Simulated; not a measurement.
The same redistribution along the group Mg, Zn, Cd.

Computed with an electronic-structure code on PBE0-D4/def2-TZVP structures; ΔE is electronic, products minus reactants. CCSD(T)/CBS adds triple-zeta CCSD(T) − MP2 to the extrapolated MP2 energy (def2 sets, frozen cores). def2 core potentials past Kr. For Cd, Mg outer-core shells are correlated without core-valence functions, which leaves a few kJ/mol of doubt a bond. Scalar relativity is left out up to krypton. Each species was taken in one conformer, which may not be the lowest.

Problem. Order these by ΔE at CCSD(T)/CBS, lowest first. (Best estimate.)
A. `C[CH2][Mg][Cl]` + `BBCl` → `[Cl][Mg][Cl]` + `BBCC`
B. `C[CH2][Zn][Cl]` + `BBCl` → `[Cl][Zn][Cl]` + `BBCC`
C. `C[CH2][Cd][Cl]` + `BBCl` → `[Cl][Cd][Cl]` + `BBCC`

Solution. A (-130.3 kJ/mol), B (-56.6 kJ/mol), C (-44.1 kJ/mol).

Largest T1 diagnostic: 0.013, for `[Cl][Zn][Cl]`.

Wall times of runs on species here: PBE0-D4/def2-TZVP vibrational analysis (8 runs), 5.5 s to 2.3 min each. They ran on 2 to 4 threads of various Arm Neoverse and Intel Xeon processors (where recorded). Some shared hosts; development build.
